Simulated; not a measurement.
Ideal-gas functions of C2H4GaNO, SMILES `O[C]1([GaH2])C=N1` at 500 K and 1 bar, from a frequency run at PBE0-D4/def2-TZVP.

Molar mass 127.78 g/mol, point group C1 (symmetry number 1), electronic degeneracy 1, moments of inertia 74.731, 228.998, 278.893 u Å². Harmonic wavenumbers (cm⁻¹, unscaled): 101, 182, 213, 251, 315, 464, 480, 544, 613, 702, 741, 830, 1016, 1077, 1275, 1331, 1739, 1979, 1996, 3184, 3797.

Use S(trans) = R[1.5 ln M + 2.5 ln T − 1.1517]; rotational temperatures θ = 24.2544 K / I; S(rot) = R[ln(√π/σ · √(T³/θAθBθC)) + 1.5]; for each mode x = 1.438777 ν̃/T, S = R[x/(eˣ − 1) − ln(1 − e⁻ˣ)] and H = RT x/(eˣ − 1); 1 cm⁻¹ = 0.0119627 kJ/mol; R = 8.31446 J/(mol·K).

Task: By hand: the entropy, in J/(mol·K).

Result: Translation 180.1. Rotation: θ = 0.3246, 0.1059, 0.087 K, giving 118.9. Vibration, mode by mode: 18.62, 13.79, 12.51, 11.20, 9.41, 6.50, 6.26, 5.39, 4.60, 3.75, 3.43, 2.81, 1.84, 1.60, 1.01, 0.89, 0.34, 0.19, 0.18, 0.01, 0.00, in all 104.3. Electronic 0.0. Sum 403.3 J/(mol·K).

Task: By hand: H − E and G − E in kJ/mol, counted from the electronic energy.

Result: Zero-point energy ½ × 22830 × 0.0119627 = 136.6; thermal vibration 28.1; translation, rotation and pV give 4 RT = 16.6. H − E = 181.3 kJ/mol, and G − E = 181.3 − 500 × 403.3/1000 = -20.3 kJ/mol.

Vibration gives 26 % of the entropy, 18.6 J/(mol·K) of it from the mode under 150 cm⁻¹: soft modes count most, and the harmonic formula is weakest for them. The sum counts one conformer and one mirror image; others add a mixing term.

Wall-clock times of runs on this molecule (9 atoms): PBE0-D4/def2-TZVP vibrational analysis, 2.2 min; PBE0-D4/def2-TZVP relaxation, 2.2 min. They ran on 4 threads of Arm Neoverse V1. The hosts were shared, and the program was a development build.
